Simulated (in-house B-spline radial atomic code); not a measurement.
**Binding energies in the einsteinium ion Es²⁺**

NIST's tabulated ground configuration is [Rn] 5f11; each binding energy is the energy of the ion with one electron taken from that subshell, relaxed, less that of the parent. All numbers are computed (Dirac-Hartree-Fock, average of configuration; Fermi nucleus of rms radius 5.85048 fm) with an all-electron radial atomic-structure program (B-spline basis), not measured. Energies include first-order Breit, QED and recoil terms.

| subshell | X-ray name | binding energy (eV) | -ε (eV) | relaxation (eV) |
| --- | --- | --- | --- | --- |
| 1s | K | 138412 | 139482.5 | 114.0 |
| 2s | L1 | 26811.9 | 27019.6 | 69.1 |
| 2p1/2 | L2 | 25884.2 | 26099.8 | 75.5 |
| 3s | M1 | 7008.3 | 7079.1 | 40.7 |
| 3p1/2 | M2 | 6586.4 | 6658.6 | 42.5 |
| 3p3/2 | M3 | 5289.1 | 5342.5 | 38.2 |
| 3d3/2 | M4 | 4638.8 | 4692.1 | 42.3 |
| 3d5/2 | M5 | 4390.5 | 4439.0 | 40.9 |
| 4s | N1 | 1908.4 | 1936.8 | 20.7 |
| 4d3/2 | N4 | 1052.9 | 1073.9 | 19.1 |
| 4d5/2 | N5 | 989.8 | 1009.3 | 18.5 |
| 5s | O1 | 458.6 | 470.0 | 9.5 |
| 5p1/2 | O2 | 377.2 | 388.0 | 9.1 |
| 5p3/2 | O3 | 288.3 | 296.6 | 7.7 |
| 5d3/2 | O4 | 167.2 | 174.1 | 6.7 |
| 5d5/2 | O5 | 153.8 | 160.1 | 6.2 |
| 6s | P1 | 81.21 | 83.54 | 1.94 |
| 6p1/2 | P2 | 55.06 | 56.95 | 1.62 |
| 6p3/2 | P3 | 40.5 | 41.55 | 0.98 |
| 5f | - | 22.6 | 25.85 | 3.38 |

Relaxation = -ε minus the binding energy without Breit, QED and recoil terms.

Emission lines follow as differences of binding energies, with λ = 12398.42 eV·Å / E:

| line | holes | energy (eV) | wavelength (Å) |
| --- | --- | --- | --- |
| K-L2 | 1s → 2p1/2 | 112528.2 | 0.11018 |
| K-M3 | 1s → 3p3/2 | 133123.3 | 0.093135 |
| L2-M4 | 2p1/2 → 3d3/2 | 21245.4 | 0.58358 |
| L1-M3 | 2s → 3p3/2 | 21522.8 | 0.57606 |
| L2-N4 | 2p1/2 → 4d3/2 | 24831.3 | 0.49931 |

Problem. What does it cost to remove both a 2p1/2 and a 3p3/2 electron?

Solution. 31314 eV, which is 140.7 eV more than the two single binding energies together.

Problem. What does it cost to remove two 5p3/2 electrons?

Solution. 597.03 eV, which is 20.53 eV more than the two single binding energies together.

Time and hardware: 39 timed runs behind this took 1.7 to 2.2 s of wall time each (median 2 s), on one thread (processor not recorded).
